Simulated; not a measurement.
Polarisability of neutral bohrium, [Rn] 5f14 6d5 7s2, at imaginary frequency. Method: non-relativistic Kohn-Sham, LB94 model potential, spin-polarised, spherical densities, point nucleus; open shells are filled with parallel spins first (spin-orbit coupling, left out, can overturn this in heavy ions); relativity is left out, which matters for an element this heavy; computed with a radial shooting solver on a logarithmic mesh with Libxc functionals. Response by self-consistent Sternheimer equations with the Hartree and adiabatic LDA kernel.

w (hartree),alpha1(iw) (bohr^3)
0.00266,86.92
0.0143,86.25
0.0360,82.77
0.0697,73.65
0.118,58.88
0.186,42.69
0.280,29.22
0.413,19.58
0.605,12.95
0.892,8.358
1.35,5.117
2.12,2.869
3.59,1.411
6.94,0.5515
17.5,0.1277

Static values: alpha1 = 86.94 bohr^3 (12.88 angstrom^3; uncoupled 178.2). C6 = 1120, triple-dipole C9 = 66240 atomic units. One-pole (London) frequency 4 C6 / (3 alpha1^2) = 0.198 hartree, against 0.258 for minus the highest occupied eigenvalue. Recommended static value: 38 bohr^3 (Schwerdtfeger and Nagle, 2023 table).

The calculation behind this took 5 s of wall time on one thread (processor not recorded).
